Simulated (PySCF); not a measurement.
Match the calculated data to a structure.

All candidates are C3H8Si2.

| technique | computed result |
| --- | --- |
| 13C NMR | chemical shifts (computed TMS as zero) by class: 122.2 (2 C), 2.6 (1 C) ppm [GIAO PBE0/pcSseg-1] |
| Rotational structure | rotational constants A, B, C: 4.808, 2.040, 1.622 GHz [GFN2-xTB] |
| 1H NMR | chemical shifts (computed TMS as zero) by class: 7.45 (2 H), 4.26 (2 H), 3.08 (3 H), 1.02 (1 H) ppm [GIAO PBE0/pcSseg-1] |
| Dipole | 1.21 D [B3LYP/def2-SVPD] |
| UV, first state | lowest singlet excitation: 5.25 eV (236 nm, f = 0.021) [TDDFT B3LYP/def2-SVPD] |
| XPS | Si2p3/2 106.0, Si2p3/2 106.3, C1s 290.5, C1s 290.8 (×2), Si1s 1845.7, Si1s 1845.9 eV [ΔSCF SCAN, pcX-2 on the ionised atom, pcseg-1 elsewhere, spin-free X2C, 2p3/2 from a spin–orbit splitting computed afterwards within the 2p shell] |

Gas-phase values; electronic properties from PySCF, density fitting. Levels stand in brackets. One conformer (not necessarily the lowest) at the GFN2-xTB geometry, without solvent, vibrations or thermal averaging. NMR values are class means; diastereotopic atoms form classes of their own.

**Question.** Which candidate is it?
A. `C#C[SiH2]C[SiH3]`
B. `[SiH3][SiH2]C1C=C1`
C. `CC#C[SiH2][SiH3]`

**Answer.** B. It is `[SiH3][SiH2]C1C=C1`. Numbering: `[SiH3:1][SiH2:2][CH:3]1[CH:4]=[CH:5]1`. Its formula, C3H8Si2, gives 2 degrees of unsaturation: 1 ring and 1 π bond in the structure found. 3 carbons fall into 2 classes; from least to most shielded: alkene CH carbon [C4/C5] (122.2 ppm, 2 C), ring sp3 carbon bound to silicon [C3] (2.6 ppm). Hydrogen classes from least to most shielded: 2 H on 2 alkene CH carbons, C4/C5 (7.45 ppm), 2 H on an SiH2 silicon, Si2 (4.26 ppm), 3 H on an SiH3 silicon, Si1 (3.08 ppm), 1 H on an sp3 carbon bound to silicon, C3 (1.02 ppm). The core levels belong to: Si2p3/2 106.0 eV, SiH2 silicon [Si2]; Si2p3/2 106.3 eV, SiH3 silicon [Si1]; C1s 290.5 eV, sp3 carbon bound to silicon [C3]; C1s 290.8 eV, alkene CH carbon [C4/C5]; Si1s 1845.7 eV, SiH2 silicon [Si2]; Si1s 1845.9 eV, SiH3 silicon [Si1]. One atom of each topological class was ionised and stands for its class. The hole state at 290.8 eV has ⟨S²⟩ = 0.83 against 0.75, so that value is less sure. S1 is mainly HOMO→LUMO (weight 0.96); the largest Löwdin shares of the orbital it empties are 0.24 on each of 2 atoms of one kind (alkene CH carbon), 0.22 on the sp3 carbon bound to silicon and 0.12 on the SiH2 silicon, of the orbital it fills 0.32 on an alkene CH carbon, 0.31 on an alkene CH carbon, 0.08 on the sp3 carbon bound to silicon and 0.06 on the SiH2 silicon. By its constants the optimised geometry is an asymmetric top.

The others, at the same levels:
- `CC#C[SiH2][SiH3]` fails: it has 3 carbon classes against 2; its computed 13C shifts are 116.1 (1 C), 78.0 (1 C), 6.4 (1 C) ppm, 1H shifts are 4.40 (2 H), 3.43 (3 H), 2.08 (3 H) ppm and rotational constant A is 7.066 GHz (against 4.808 GHz).
- `C#C[SiH2]C[SiH3]` fails: it has 3 carbon classes against 2; its computed 13C shifts are 105.2 (1 C), 86.8 (1 C), -11.1 (1 C) ppm, 1H shifts are 4.59 (2 H), 4.08 (3 H), 1.95 (1 H), -0.12 (2 H) ppm and rotational constant A is 4.540 GHz (against 4.808 GHz).

Each candidate is one conformer, not necessarily the lowest. The conformers computed, where there is a choice (atom-mapped SMILES and torsion angles):
- `[SiH3:1][SiH2:2][CH:3]1[CH:4]=[CH:5]1`: Si1–Si2–C3–C4 -28°
- `[CH:1]#[C:2][SiH2:3][CH2:4][SiH3:5]`: C2–Si3–C4–Si5 -65°

Time and hardware: 7 timed runs behind this (inputs of 13 atoms) took 13 to 97 s of wall time each (median 28 s), on one thread of Arm Neoverse N1 or Intel Xeon Platinum 8488C (where recorded). Of these: PBE0/pcSseg-1 NMR shielding (3 runs), 13 to 24 s each; TDDFT B3LYP/def2-SVPD, 35 s. Each time covers all that its run computed. Some hosts were shared, so the times are rough.
